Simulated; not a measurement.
`C[S][ZnH]` + `BSC=C` → `B[S][ZnH]` + `C=CSC`  (formal exchange of groups at a Zn–S bond)

Calculated with an electronic-structure code (gas phase, PBE0-D4/def2-TZVP geometries, no zero-point term in ΔE). CCSD(T)/CBS adds triple-zeta CCSD(T) − MP2 to the extrapolated MP2 energy (def2 sets, frozen cores). Functionals use def2-TZVPP. HSE06 is defined as in plane-wave codes. Scalar relativity is left out up to krypton. Each species was taken in one conformer, which may not be the lowest.

```
 level  ΔE (kJ/mol)
revPBE         -6.6
 HSE06         -9.3
```

**Question.** What does CCSD(T)/CBS give? (An estimate is asked.)

**Answer.** The calculation gave: -9.8 kJ/mol. The listed levels differ from it by 3.2, 0.5 kJ/mol.

Largest T1 diagnostic among the species: 0.017.

In def2-TZVPP, CCSD(T) changes the Hartree–Fock value by −4.3 kJ/mol (the triples alone add −0.7 kJ/mol) and MP2 changes it by −4.7 kJ/mol. Leaving LDA and LC-ωPBE aside and taking each functional with its dispersion term where it has one, the values, not all of them listed here, spread over 7.9 kJ/mol, from PBE-QIDH to BLYP-D4.

CCSD(T)/CBS has its own doubt, a few kJ/mol, so smaller differences from it don't rank the levels.

Wall times of runs on species here (6 to 10 atoms): BLYP-D4/def2-TZVPP single point (4 runs), 1 to 2.5 s each; PBE0-D4/def2-TZVP vibrational analysis (4 runs), 43 s to 3 min each. They ran on 2 to 4 threads of various AMD EPYC and Arm Neoverse processors (where recorded). Some hosts were shared, and the program was a development build.
